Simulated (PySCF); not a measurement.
Intended: tetraarsenic (As4), singlet, at a GFN2-xTB geometry, PySCF with PBE/3-21G.

Input for PySCF:
```python
from pyscf import gto, scf, dft

mol = gto.Mole()
mol.atom = '''
    As   -0.988186    0.085698   -1.072950
    As    0.663388    1.292591    0.155566
    As    0.992287   -1.019895   -0.332051
    As   -0.667489   -0.358394    1.249436
'''
mol.basis = '3-21g'
mol.charge = 0
mol.spin = 0
mol.verbose = 4
mol.unit = 'Bohr'
mol.build()

mf = dft.RKS(mol)
mf.xc = 'pbe'
mf.kernel()
```

It wrote (shortened):

```
PySCF version 2.14.0

[INPUT] verbose = 4
[INPUT] num. atoms = 4
[INPUT] num. electrons = 132
[INPUT] charge = 0
[INPUT] spin (= nelec alpha-beta = 2S) = 0
[INPUT] symmetry False subgroup None
[INPUT] Mole.unit = Bohr
[INPUT] Symbol           X                Y                Z      unit          X                Y                Z       unit  Magmom
[INPUT]  1 As    -0.522925511350   0.045349428621  -0.567780688457 AA   -0.988186000000   0.085698000000  -1.072950000000 Bohr   0.0
[INPUT]  2 As     0.351049811598   0.684009700240   0.082321981994 AA    0.663388000000   1.292591000000   0.155566000000 Bohr   0.0
[INPUT]  3 As     0.525095667092  -0.539705191531  -0.175713822063 AA    0.992287000000  -1.019895000000  -0.332051000000 Bohr   0.0
[INPUT]  4 As    -0.353219967340  -0.189653937330   0.661173057703 AA   -0.667489000000  -0.358394000000   1.249436000000 Bohr   0.0

nuclear repulsion = 2738.34382229032
number of shells = 40
number of NR pGTOs = 216
number of NR cGTOs = 88
basis = 3-21g
ecp = {}

******** <class 'pyscf.dft.rks.RKS'> ********
method = RKS
initial guess = minao
damping factor = 0
level_shift factor = 0
DIIS = <class 'pyscf.scf.diis.CDIIS'>
diis_start_cycle = 1
diis_space = 8
diis_damp = 0
SCF conv_tol = 1e-09
SCF conv_tol_grad = None
SCF max_cycles = 50
direct_scf = True
direct_scf_tol = 1e-13
XC library pyscf.dft.libxc version 7.1.2
    S. Lehtola, C. Steigemann, M. J. T. Oliveira, and M. A. L. Marques,  SoftwareX 7, 1–5 (2018)
XC functionals = pbe
    J. P. Perdew, K. Burke, and M. Ernzerhof,  Phys. Rev. Lett. 77, 3865 (1996)
    J. P. Perdew, K. Burke, and M. Ernzerhof,  Phys. Rev. Lett. 78, 1396 (1997)
    J. P. Perdew, K. Burke, and M. Ernzerhof,  Phys. Rev. Lett. 77, 3865 (1996)
    J. P. Perdew, K. Burke, and M. Ernzerhof,  Phys. Rev. Lett. 78, 1396 (1997)
radial grids:
    Treutler-Ahlrichs [JCP 102, 346 (1995); DOI:10.1063/1.469408] (M4) radial grids

becke partition: Becke, JCP 88, 2547 (1988); DOI:10.1063/1.454033
pruning grids: <function nwchem_prune>
grids dens level: 3
symmetrized grids: False
atomic radii adjust function: <function treutler_atomic_radii_adjust>
small_rho_cutoff = 0
Set gradient conv threshold to 3.16228e-05
Initial guess from minao.
tot grids = 81696
init E= -8905.29584207178
  HOMO = -0.436737152184773  LUMO = -0.0846307787385124  gap/eV = 9.58130
cycle= 1 E= -8888.63269564034  delta_E= 16.7  |g|= 0.353  |ddm|= 12.9
  HOMO = -0.176647801274939  LUMO = 0.0746922639552621  gap/eV = 6.83931
cycle= 2 E= -8888.65705778587  delta_E= -0.0244  |g|= 0.248  |ddm|= 3.12
  HOMO = -0.22911186967914  LUMO = 0.046396252067758  gap/eV = 7.49696
cycle= 3 E= -8888.67741076316  delta_E= -0.0204  |g|= 0.0265  |ddm|= 2.94
  HOMO = -0.22840398585997  LUMO = 0.047647488377029  gap/eV = 7.51174
cycle= 4 E= -8888.67763994868  delta_E= -0.000229  |g|= 0.000544  |ddm|= 0.645
  HOMO = -0.228175019389977  LUMO = 0.0477290342088468  gap/eV = 7.50773
cycle= 5 E= -8888.67764008665  delta_E= -1.38e-07  |g|= 1.99e-05  |ddm|= 0.0306
  HOMO = -0.228175765122521  LUMO = 0.0477311286076131  gap/eV = 7.50781
cycle= 6 E= -8888.67764008682  delta_E= -1.67e-10  |g|= 3.5e-06  |ddm|= 0.000915
  HOMO = -0.228176243919328  LUMO = 0.0477303597951886  gap/eV = 7.50780
Extra cycle  E= -8888.67764008679  delta_E= 3.09e-11  |g|= 3.98e-06  |ddm|= 0.00014
converged SCF energy = -8888.67764008679
```

### Question
What went wrong, and how is it mended?

### Answer
unit='Bohr' was typed over coordinates in ångström. The run ends without an error, but with the wrong result: -8888.67764 Eh against -8899.12758 Eh for the correct input (10.45 Eh). Signs: nuclear repulsion 2738.34 Eh in place of 1449.07 Eh. Mend: drop the unit.
```diff
 mol.spin = 0
-mol.unit = 'Bohr'
 mol.build()
```
